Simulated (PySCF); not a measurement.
Isomers of C9H14CuNO (singlet state), from PBE0-D3(BJ)/def2-SVP geometry optimisation, gas phase in PySCF. One conformer each, no zero-point energy, no frequencies.

Problem. Which is lower in electronic energy at this level?
A. `CC(C)(C)[O][Cu]<-[n]1ccccc1` (Cu(py)(OtBu)): A = 2452, B = 322.1, C = 303.6 MHz, dipole 9.00 D
B. Cu(acnac)(C2Me2) (`CC1=CC(C)=[NH]->[Cu]2([O]1)<-[C](C)#[C]->2C`): A = 1122, B = 568.5, C = 381.0 MHz, dipole 2.08 D

Solution. A. That is Cu(py)(OtBu), `CC(C)(C)[O][Cu]<-[n]1ccccc1`, 13.2 kcal/mol below the other.

| SMILES | mapped SMILES | E (Eh) | relative (kcal/mol) | relative (kJ/mol) | dipole (D) |
| --- | --- | --- | --- | --- | --- |
| CC(C)(C)[O][Cu]<-[n]1ccccc1 | – | -2120.54921 | 0.0 | 0.0 | 9.00 |
| CC1=CC(C)=[NH]->[Cu]2([O]1)<-[C](C)#[C]->2C | – | -2120.52817 | 13.2 | 55.2 | 2.08 |

Time and hardware: of two timed runs behind this (PBE0-D3(BJ)/def2-SVP geometry optimisation; inputs of 26 atoms), the shorter took 5.5 min of wall time and the longer 7.7 min, on 2 threads of AMD EPYC 7R43 or AMD EPYC 9R45. The hosts were shared with other jobs.
